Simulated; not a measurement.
Values are calculated unless marked as measured or tabulated.
Ds XC, configuration [Ar] 3d3. Level of theory: Dirac Kohn-Sham, PBE, spin-unpolarised, spherical densities, finite nucleus; open shells are shared between the two j in proportion to 2j + 1; Fermi nuclear charge, rms radius 6.05 fm (estimated from 0.836 A^(1/3) + 0.57 fm) (a radial shooting solver on a logarithmic mesh with Libxc functionals).

Unscreened Slater integrals over Kohn-Sham orbitals (cm^-1). Large and small components are both included. Empty in this configuration: 4s1/2.

integral           value
F0(3d5/2,3d5/2)  1882200
F2(3d5/2,3d5/2)   977430
F4(3d5/2,3d5/2)   633440
F0(3d5/2,3d3/2)  1931700
F2(3d5/2,3d3/2)   990300
G2(3d5/2,3d3/2)   942360
G4(3d5/2,3d3/2)   609990
F0(3d5/2,3p3/2)  1747400
F2(3d5/2,3p3/2)   827550
G1(3d5/2,3p3/2)   846010
G3(3d5/2,3p3/2)   574950
F0(3d5/2,3p1/2)  1928700
G3(3d5/2,3p1/2)   697050
F0(3d5/2,4s1/2)  1175500
G2(3d5/2,4s1/2)   124900
F0(3d3/2,3d3/2)  1987300
F2(3d3/2,3d3/2)  1010400
F0(3d3/2,3p3/2)  1787400
F2(3d3/2,3p3/2)   820060
G1(3d3/2,3p3/2)   805620
G3(3d3/2,3p3/2)   546680
F0(3d3/2,3p1/2)  1985100
G1(3d3/2,3p1/2)  1120800
F0(3d3/2,4s1/2)  1189900
G2(3d3/2,4s1/2)   120850
F0(3p3/2,3p3/2)  1674400
F2(3p3/2,3p3/2)   818090
F0(3p3/2,3p1/2)  1819900
G2(3p3/2,3p1/2)   759210
F0(3p3/2,4s1/2)  1150800
G1(3p3/2,4s1/2)   135280
F0(3p1/2,3p1/2)  2036700
F0(3p1/2,4s1/2)  1203000
G1(3p1/2,4s1/2)   127950
F0(4s1/2,4s1/2)   956540

Run time: the calculation behind this took 0.08 s of wall time on one thread (processor not recorded).
